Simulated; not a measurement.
Complexes of Au with 10 d electrons: vertical EA (eV) at several levels, gas phase, relaxed structures. Core potentials for Au in the def2 sets, no spin–orbit coupling. A negative affinity means that the extra electron isn't bound at that geometry and level; within about 0.2 eV of zero the sign isn't settled. Names give formal oxidation states. The structures are stationary points that may keep the symmetry of their start. Remarks come from the PBE and PBE0 runs and from stability tests at other levels; not every state was tested. A HOMO above zero means that the electron is unbound at that level and held by the basis, or that self-interaction error raises the level; the energy of removing that electron tells which. HOMO above LUMO (over both spins in singlets and doublets, within one spin in higher multiplets; at PBE or PBE0), or a gap under 0.15 eV within one spin, warns that the state may not be the lowest or that an electron is smeared out.

```
                species               state           geometry  PBE-D4/def2-TZVPD  r2SCAN-D4/def2-TZVPD  PBE0-D4/def2-TZVPD                                                                                  remarks
    Au(NCMe)H (C2H4AuN)  singlet to doublet  B3LYP-D4/def2-SVP              -0.38                 -0.49               -0.45                                                             HOMO above zero (-1 doublet)
 Au(NCMe)Br (C2H3AuBrN)  singlet to doublet    PBE-D4/def2-SVP              -0.13                 -0.23               -0.21  HOMO above zero (-1 doublet), gap within one spin near zero at PBE or PBE0 (-1 doublet)
Au(NCMe)(OH) (C2H4AuNO)  singlet to doublet   PBE0-D4/def2-SVP              -0.34                 -0.45               -0.40                                                             HOMO above zero (-1 doublet)
```

Over the 3 species that have every level, the mean is -0.28 at PBE-D4/def2-TZVPD, -0.39 at r2SCAN-D4/def2-TZVPD, -0.35 at PBE0-D4/def2-TZVPD.

Time and hardware: 24 timed runs behind this (inputs of 8 to 9 atoms) needed 1.9 to 81 s of wall time each (median 7 s), on 2 to 4 threads of Arm Neoverse V1 or Arm Neoverse V2. For example: PBE0-D4/def2-TZVP single point (3 runs), 2.7 to 5.5 s each; PBE0-D4/def2-TZVPD single point (6 runs), 2.7 to 50 s each; PBE-D4/def2-TZVPD single point (6 runs), 1.9 to 40 s each; r2SCAN-D4/def2-TZVPD single point (6 runs), 3.3 to 81 s each. Each time covers all that its run computed. The hosts were shared, so the times are rough. The program was a development build.
